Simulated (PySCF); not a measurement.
## Two-component Hartree-Fock for Sg(88+) (seaborgium, charge +88)

Start: [Ar]. Calculated with PySCF 2.14 in an uncontracted even-tempered set (16 s from 14 bohr⁻², ratio 2.6; 15 p from 18 bohr⁻², ratio 2.6; 5 d from 19 bohr⁻², ratio 2.8; 3 f from 270 bohr⁻², ratio 2.8): generalised Hartree-Fock with the X2C-1e Hamiltonian and a Gaussian nucleus; spin-orbit coupling (SO) screened by Boettger's factors.

| spinor shell | electrons | ε, screened SO (eV) | weight of nominal j (screened SO) | rms radius, screened SO (bohr) |
| --- | --- | --- | --- | --- |
| 1s1/2 | 2 | -174364.6 | 1.000 | 0.0120 |
| 2s1/2 | 2 | -41373.7 | 1.000 | 0.0488 |
| 2p1/2 | 2 | -40421.2 | 1.000 | 0.0401 |
| 2p3/2 | 4 | -32359.3 | 1.000 | 0.0513 |
| 3s1/2 | 2 | -16180.4 | 1.000 | 0.120 |
| 3p1/2 | 2 | -15790.4 | 1.000 | 0.113 |
| 3p3/2 | 4 | -13614.9 | 1.000 | 0.132 |

| quantity | screened SO |
| --- | --- |
| E (hartree) | -30126.06724 |
| M_J | 0 |
| ⟨J²⟩ | 0.000 |
| ⟨L²⟩ | 0.322 |
| ⟨S²⟩ | 0.322 |

Breit and QED terms are absent; they matter most for the inner s and p1/2 levels.

Densities and radii are taken from the X2C orbitals without a picture-change correction, which distorts them close to the nucleus.
